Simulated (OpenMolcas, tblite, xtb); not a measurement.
CH2BNS (BH2(NCS)): the HOMO–LUMO gap, rung by rung

CH2BNS has 6 atoms, charge 0, and is taken as a singlet. As SMILES, `[H]B([H])N=C=S`. Geometry: relaxed at GFN2-xTB.

Each level gives the HOMO–LUMO gap (eV). The values are calculated.

```json
{"level": "GFN2-xTB", "kind": "semi-empirical", "program": "tblite", "value (eV)": "2.65"}
{"level": "GFN0-xTB", "kind": "semi-empirical", "program": "xtb", "value (eV)": "3.45"}
{"level": "GFN1-xTB", "kind": "semi-empirical", "program": "xtb", "value (eV)": "2.92"}
{"level": "HF/def2-SVP", "kind": "Hartree–Fock", "program": "OpenMolcas", "value (eV)": "11.22"}
{"level": "BLYP/def2-SVP", "kind": "GGA", "program": "OpenMolcas", "value (eV)": "3.08"}
{"level": "B3LYP/def2-SVP", "kind": "global hybrid", "program": "OpenMolcas", "value (eV)": "4.67"}
{"level": "PBE0/def2-SVP", "kind": "global hybrid", "program": "OpenMolcas", "value (eV)": "5.07"}
```

The values span 2.65 to 11.22 eV. Orbital gaps aren't excitation energies; they tend to grow with the share of exact exchange.

Hardware: 7 runs behind this (inputs of 6 atoms), on one thread of Arm Neoverse V1 or Intel Xeon 6975P-C (Granite Rapids).
